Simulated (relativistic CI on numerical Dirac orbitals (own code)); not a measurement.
# Calculated levels, Fm XIX

Computed by Dirac-Coulomb-Breit CI, KLI orbitals optimised for each configuration, model QED, unscaled Slater integrals (own radial code, finite nucleus).

Configuration list (outside the closed core [Xe] 4f14): 5d¹⁰5f²6s², 5d¹⁰5f6s²6p, 5d¹⁰5f⁴, 5d¹⁰5f³6s, 5d¹⁰5f²6s6p, 5d¹⁰5f6s6p², 5d¹⁰5f³6p, 5d¹⁰5f²6s6d, 5d¹⁰5f6s²5g, 5d¹⁰6s²6p6d, 5d¹⁰5f6s²6d, 5d⁹5f³6s², 5d¹⁰5f²6s6f, 5d¹⁰5f³6d, 5d¹⁰6s²6p7s, 5d¹⁰6s²5g6p, 5d¹⁰5f6s²7s, 5d¹⁰5f²6p6d, 5d¹⁰5f²6s6g, 5d¹⁰5f³7s, 5d¹⁰5f³5g, 5d¹⁰5f6s²6f, 5d¹⁰5f6s6p6f, 5d¹⁰5f6s²7p, 5d¹⁰6s²6p², 5d¹⁰6s6p³, 5d¹⁰6s6p²6d, 5d¹⁰5f²6p², 5d¹⁰5f6p³, 5d¹⁰5f5g6p², 5d¹⁰5f6p²6d, 5d¹⁰6s²6d², 5d¹⁰6s6p6d², 5d¹⁰6s6d³, 5d¹⁰5f²6d², 5d¹⁰5f6p6d², 5d¹⁰5f5g6d², 5d¹⁰5f6d³, 5d¹⁰5f6s6p6d, 5d¹⁰6s5g6p6d, 5d¹⁰6s²5g², 5d¹⁰6s5g²6p, 5d¹⁰6s5g²6d, 5d¹⁰6s²6p6f, 5d¹⁰6s6p²6f, 5d¹⁰6s6p6d6f, 5d¹⁰6s²6f², 5d¹⁰6s6p6f², 5d¹⁰6s6d6f², 5d¹⁰5f6s6p7s, 5d¹⁰6s6p²7s, 5d¹⁰5f6p²7s, 5d¹⁰5f6p6d7s, 5d¹⁰6s5g6p7s, 5d¹⁰6s6p6d7s, 5d¹⁰5f6s5g6p, 5d¹⁰6s5g6p², 5d¹⁰5f5g6p6d. Double excitations out of closed p, d and f shells are left out; levels of such configurations are missing from the list, as are those of other unlisted configurations, and high levels can miss mixing partners. Some configurations lack a partner that the ground configuration has and come out too high, among them 5d⁹5f³6s², 5d¹⁰5f6s²6f, 5d¹⁰5f6s²7p, 5d¹⁰5f6s²7s, 5d¹⁰5f²6s6f.

The lowest level is 5d¹⁰5f²6s² ³H4, with 82 % of that term; Hund's rules for 5d¹⁰5f²6s² give ³H with J = 4, in agreement.

```
No.  Configuration  Term  J  E (cm⁻¹)   %  Next component (%)  Landé g       jj configuration (%)
  1     5d¹⁰5f²6s²    ³H  4       0.0  82               15 ¹G    0.835               5f5/2^2 (97)
  2     5d¹⁰5f²6s²    ³F  2   10038.2  77               18 ¹D    0.743               5f5/2^2 (89)
  3     5d¹⁰5f²6s²    ³H  5   22748.9  99     1 5d¹⁰5f²6p² ³H    1.032           5f5/2 5f7/2 (99)
  4     5d¹⁰5f²6s²    ¹G  4   28095.6  45               38 ³F    1.068           5f5/2 5f7/2 (96)
  5     5d¹⁰5f²6s²    ³F  3   29135.5  98    1 5d¹⁰5f6s²6p ³F    1.081           5f5/2 5f7/2 (98)
  6     5d¹⁰5f²6s²    ³H  6   39752.2  82               17 ¹I    1.137           5f5/2 5f7/2 (52)
  7     5d¹⁰5f²6s²    ³P  0   41127.1  82               15 ¹S                        5f5/2^2 (88)
  8     5d¹⁰5f²6s²    ¹D  2   46960.7  41               37 ³P    1.126           5f5/2 5f7/2 (85)
  9     5d¹⁰5f²6s²    ³F  4   54396.2  59               37 ¹G    1.143               5f7/2^2 (98)
 10     5d¹⁰5f²6s²    ³P  1   55546.3  99     1 5d¹⁰5f²6p² ³P    1.500           5f5/2 5f7/2 (99)
 11    5d¹⁰5f6s²6p    ³G  3   56448.9  70               21 ¹F    0.830           5f5/2 6p1/2 (98)
 12     5d¹⁰5f²6s²    ¹I  6   62466.8  82               17 ³H    1.027               5f7/2^2 (52)
 13    5d¹⁰5f6s²6p    ³F  2   67198.5  35    23 5d¹⁰5f²6s² ³P    1.015           5f5/2 6p1/2 (71)
 14     5d¹⁰5f²6s²    ³P  2   77143.5  37               36 ¹D    1.146               5f7/2^2 (71)
 15    5d¹⁰5f6s²6p    ³D  3   87138.9  49               32 ³F    1.188           5f7/2 6p1/2 (98)
 16    5d¹⁰5f6s²6p    ³G  4   91749.1  42               28 ¹G    1.087           5f7/2 6p1/2 (96)
 17     5d¹⁰5f²6s²    ¹S  0  106948.0  68               16 ³P                        5f7/2^2 (79)
 18     5d¹⁰6s²6p²    ³P  0  141096.6  60               23 ¹S                        6p1/2^2 (83)
 19      5d¹⁰5f³6s   ⁵I°  4  177353.9  81              17 ³H°    0.639            5f5/2^3 6s (83)
 20      5d¹⁰5f³6s   ⁵I°  5  185559.0  69              15 ³H°    0.924            5f5/2^3 6s (64)
 21      5d¹⁰5f³6s   ⁵F°  1  198360.8  60              29 ³D°    0.254            5f5/2^3 6s (76)
 22      5d¹⁰5f³6s   ⁵I°  6  199669.3  87               5 ³I°    1.071      5f5/2^2 5f7/2 6s (83)
 23      5d¹⁰5f³6s   ⁵F°  2  201290.1  37              22 ³D°    1.209            5f5/2^3 6s (71)
 24      5d¹⁰5f³6s   ³I°  5  207913.6  26              25 ⁵I°    0.993      5f5/2^2 5f7/2 6s (60)
 25      5d¹⁰5f³6s   ⁵G°  2  209227.5  65              15 ³F°    0.530            5f5/2^3 6s (66)
 26      5d¹⁰5f³6s   ⁵I°  7  211638.6  85              10 ³K°    1.157      5f5/2 5f7/2^2 6s (54)
 27      5d¹⁰5f³6s   ⁵F°  3  213166.9  61              13 ⁵G°    1.178      5f5/2^2 5f7/2 6s (51)
 28      5d¹⁰5f³6s   ⁵S°  2  213337.8  41              29 ⁵F°    1.446      5f5/2^2 5f7/2 6s (85)
 29      5d¹⁰5f³6s   ³G°  4  213852.1  29              25 ³H°    0.994      5f5/2^2 5f7/2 6s (82)
 30      5d¹⁰5f³6s   ⁵G°  3  216075.7  57              15 ⁵F°    0.972      5f5/2^2 5f7/2 6s (71)
 31      5d¹⁰5f³6s   ³I°  5  218595.1  47              21 ³G°    1.058      5f5/2^2 5f7/2 6s (95)
 32    5d¹⁰5f²6s6p   ⁵I°  4  218839.6  54              23 ³H°    0.739      5f5/2^2 6s 6p1/2 (90)
 33      5d¹⁰5f³6s   ⁵I°  8  222025.8  73              24 ³K°    1.211      5f5/2 5f7/2^2 6s (47)
 34      5d¹⁰5f³6s   ⁵F°  4  222967.4  53              15 ³H°    1.157      5f5/2^2 5f7/2 6s (62)
 35      5d¹⁰5f³6s   ³K°  6  225055.3  45              37 ³I°    0.973      5f5/2^2 5f7/2 6s (88)
 36      5d¹⁰5f³6s   ⁵F°  1  225494.2  26              25 ³P°    1.024      5f5/2^2 5f7/2 6s (77)
 37      5d¹⁰5f³6s   ³F°  2  227245.1  22              18 ⁵S°    1.134      5f5/2^2 5f7/2 6s (61)
 38      5d¹⁰5f³6s   ⁵G°  4  227471.3  62              12 ³H°    1.076      5f5/2^2 5f7/2 6s (75)
 39      5d¹⁰5f³6s   ³G°  3  229420.1  65              16 ³F°    0.903      5f5/2^2 5f7/2 6s (77)
 40      5d¹⁰5f³6s   ⁵F°  5  231438.6  33              22 ³H°    1.181      5f5/2 5f7/2^2 6s (51)
 41      5d¹⁰5f³6s   ³H°  6  233063.0  35              30 ⁵G°    1.148      5f5/2^2 5f7/2 6s (52)
 42      5d¹⁰5f³6s   ³D°  3  233939.6  32              26 ⁵D°    1.228      5f5/2^2 5f7/2 6s (65)
 43    5d¹⁰5f²6s6p   ⁵G°  2  233953.8  50              21 ³F°    0.545      5f5/2^2 6s 6p1/2 (72)
 44      5d¹⁰5f³6s   ⁵D°  0  234341.1  58              41 ³P°               5f5/2^2 5f7/2 6s (97)
 45    5d¹⁰5f²6s6p   ⁵I°  5  235832.3  37              12 ³H°    1.025      5f5/2^2 6s 6p1/2 (45)
 46      5d¹⁰5f³6s   ³K°  7  235877.5  61              18 ³L°    1.020      5f5/2^2 5f7/2 6s (60)
 47      5d¹⁰5f³6s   ⁵D°  1  237329.8  48              20 ³D°    1.261      5f5/2^2 5f7/2 6s (90)
 48      5d¹⁰5f³6s   ⁵D°  2  237690.3  44              21 ³D°    1.170      5f5/2^2 5f7/2 6s (80)
 49      5d¹⁰5f³6s   ¹K°  7  240084.6  49              24 ³I°    1.024      5f5/2^2 5f7/2 6s (78)
 50      5d¹⁰5f³6s   ³I°  6  240389.0  56              26 ³K°    0.997      5f5/2 5f7/2^2 6s (73)
 51      5d¹⁰5f³6s   ⁵G°  5  241301.9  24              23 ³I°    1.075      5f5/2 5f7/2^2 6s (58)
 52      5d¹⁰5f³6s   ³H°  5  242531.7  20              19 ³I°    1.028      5f5/2 5f7/2^2 6s (37)
 53      5d¹⁰5f³6s   ³D°  2  242872.6  26              25 ³F°    1.136      5f5/2 5f7/2^2 6s (53)
 54      5d¹⁰5f³6s   ³G°  4  243218.1  43              18 ⁵F°    1.099      5f5/2 5f7/2^2 6s (65)
 55      5d¹⁰5f³6s   ³D°  1  243668.4  31              31 ³P°    0.902      5f5/2^2 5f7/2 6s (58)
 56      5d¹⁰5f³6s   ³G°  3  243776.6  47              17 ⁵D°    0.992      5f5/2^2 5f7/2 6s (74)
 57    5d¹⁰5f²6s6p   ⁵H°  3  245414.7  38              32 ³G°    0.746      5f5/2^2 6s 6p1/2 (80)
 58      5d¹⁰5f³6s   ³L°  8  246129.7  36              31 ³K°    1.096      5f5/2^2 5f7/2 6s (57)
 59      5d¹⁰5f³6s   ¹G°  4  247031.7  30              28 ³F°    1.047      5f5/2 5f7/2^2 6s (45)
 60    5d¹⁰5f²6s6p   ⁵G°  3  247216.9  26    25 5d¹⁰5f³6s ³D°    1.080      5f5/2 5f7/2^2 6s (41)
 61      5d¹⁰5f³6s   ³H°  6  249358.2  55              31 ³I°    1.100      5f5/2 5f7/2^2 6s (62)
 62    5d¹⁰5f²6s6p   ³G°  4  250756.1  20              18 ⁵H°    0.997      5f5/2^2 6s 6p1/2 (53)
 63      5d¹⁰5f³6s   ³P°  0  251047.0  44              32 ⁵D°               5f5/2 5f7/2^2 6s (74)
 64    5d¹⁰5f²6s6p   ⁵G°  3  251683.8  28    20 5d¹⁰5f³6s ³G°    0.997      5f5/2 5f7/2^2 6s (33)
 65    5d¹⁰5f²6s6p   ⁵H°  5  251748.6  17              15 ⁵G°    1.117  5f5/2 5f7/2 6s 6p1/2 (60)
 66      5d¹⁰5f³6s   ¹D°  2  251845.5  27              14 ³F°    1.093      5f5/2^2 5f7/2 6s (41)
 67      5d¹⁰5f³6s   ⁵G°  6  252603.9  36              20 ³H°    1.183      5f5/2 5f7/2^2 6s (59)
 68      5d¹⁰5f³6s   ⁵D°  4  252687.7  27  13 5d¹⁰5f²6s6p ³G°    1.252  5f5/2 5f7/2 6s 6p1/2 (51)
 69      5d¹⁰5f³6s   ³S°  1  252838.3  34              19 ³D°    1.302      5f5/2 5f7/2^2 6s (76)
 70      5d¹⁰5f³6s   ¹H°  5  253937.3  34              26 ³H°    0.996      5f5/2 5f7/2^2 6s (68)
```

Energies count from the lowest computed level; ° marks odd parity. Filled j subshells are mostly left out of the jj labels.

The mean weight of the leading LS term, summed over parents, in these 70 levels is 50 %, and that of the leading jj configuration (from the same eigenvectors) 71 %, so jj coupling describes them better and the LS labels are nominal.

At this charge transitions that keep the count of f electrons are usually good to a few per cent. Terms inside the open d or f shell come out 10 to 20 % too wide with unscaled integrals. Levels that differ in their count of f electrons can be misplaced by several ten thousand cm⁻¹, since the correlation energy of f electrons is missing or only estimated; rates across such gaps can be off by orders of magnitude.

Landé's interval rule says that E(J) − E(J−1) = AJ with one A. For the ground term the intervals give A = 4549.8, 2833.9 cm⁻¹ for J = 5, 6; the multiplet is regular.

LS names give the leading component of a level, which can be under half, so a name can repeat, a term be missing and a line seem to break the LS rules.

Run time: the calculation behind this took 19 s of wall time on one thread of Arm Neoverse V1. The host was shared with other jobs.
